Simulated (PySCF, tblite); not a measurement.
Compound: C6H10F2GeO.
SMILES with atom numbers: `[CH2:1]=[C:2](/[C:3]([F:4])=[CH:5]/[F:6])[Ge@@H:7]([CH3:8])[O:9][CH3:10]` (hydrogens: H11, H12 on C1; H13 on C5; H14 on Ge7; H15, H16, H17 on C8; H18, H19, H20 on C10)

Jobs on this species (20 atoms, 104 electrons) with PySCF (density fitting) and tblite. Hardware of each: one thread of an Arm Neoverse V1, shared host. Times come from a shared host and carry two figures at best.

| level and settings | work | basis functions | SCF cycles | wall time |
| --- | --- | --- | --- | --- |
| PBE0/pcSseg-1 | shieldings, charges and field gradients | 244 | ? | ? |
| GFN2-xTB | L-BFGS relaxation | – | – | – |
| GFN2-xTB | Hessian by finite differences | – | – | – |

Question: Fill in the missing figures.

Answer: 
- PBE0/pcSseg-1; shieldings, charges and field gradients: 64 s, 13 SCF cycles
